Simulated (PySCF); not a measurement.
Someone meant to run PySCF with HF/STO-3G on C₄H₉OSn, doublet, geometry from GFN2-xTB (such geometries of metal compounds can be far from the true shape) (the spin is typed, not shown lowest) (all electrons, no relativity).

Here is a job for PySCF.
```python
from pyscf import gto, scf

mol = gto.M(
    atom='''
Sn    0.840745    0.990957    0.717567
O    -0.637891   -0.289904    0.221153
C    -0.996298   -1.155872   -0.819350
C     0.107636   -2.191586   -1.044719
C    -2.293628   -1.857908   -0.404073
C    -1.223713   -0.358146   -2.105611
H    -0.168856   -2.886867   -1.832222
H     0.283790   -2.742771   -0.124346
H     1.028768   -1.678581   -1.323484
H    -2.129333   -2.407315    0.518918
H    -2.622992   -2.545355   -1.178298
H    -3.067596   -1.115676   -0.228768
H    -0.298583    0.148355   -2.381897
H    -1.991859    0.392534   -1.938183
H    -1.531462   -1.011870   -2.916801
''',
    basis='6-311g**',
    charge=0,
    spin=1,
    verbose=4,
)

mf = scf.UHF(mol)
mf.kernel()
```

It wrote (shortened):

```
Traceback (most recent call last):
  File "site-packages/pyscf/gto/basis/__init__.py", line 718, in load
  File "site-packages/pyscf/gto/basis/parse_nwchem.py", line 102, in load
pyscf.lib.exceptions.BasisNotFoundError: Basis set not found for Sn

During handling of the above exception, another exception occurred:

Traceback (most recent call last):
  File "site-packages/pyscf/gto/basis/__init__.py", line 737, in load
  File "site-packages/basis_set_exchange/api.py", line 246, in get_basis
KeyError: 'Element sn (Z=50) not found in basis 6-311g** version 0'

During handling of the above exception, another exception occurred:

Traceback (most recent call last):
  File "input.py", line 3, in <module>
  File "site-packages/pyscf/gto/mole.py", line 119, in M
  File "site-packages/pyscf/gto/mole.py", line 2563, in build
  File "site-packages/pyscf/gto/mole.py", line 458, in format_basis
  File "site-packages/pyscf/gto/mole.py", line 493, in converter
  File "site-packages/pyscf/gto/mole.py", line 486, in load
  File "site-packages/pyscf/gto/basis/__init__.py", line 740, in load
pyscf.lib.exceptions.BasisNotFoundError: Basis set not found for Sn in 6-311g**
```

### Question
Diagnose this run.

### Answer
6-311G** has no functions for one of the elements. The program stops before any SCF cycle: `pyscf.lib.exceptions.BasisNotFoundError: Basis set not found for Sn in 6-311g**`. Mend: use a set that covers all elements, such as STO-3G.
```diff
 ''',
-    basis='6-311g**',
+    basis='sto-3g',
     charge=0,
```
The mended run converges to -6191.97554 Eh.
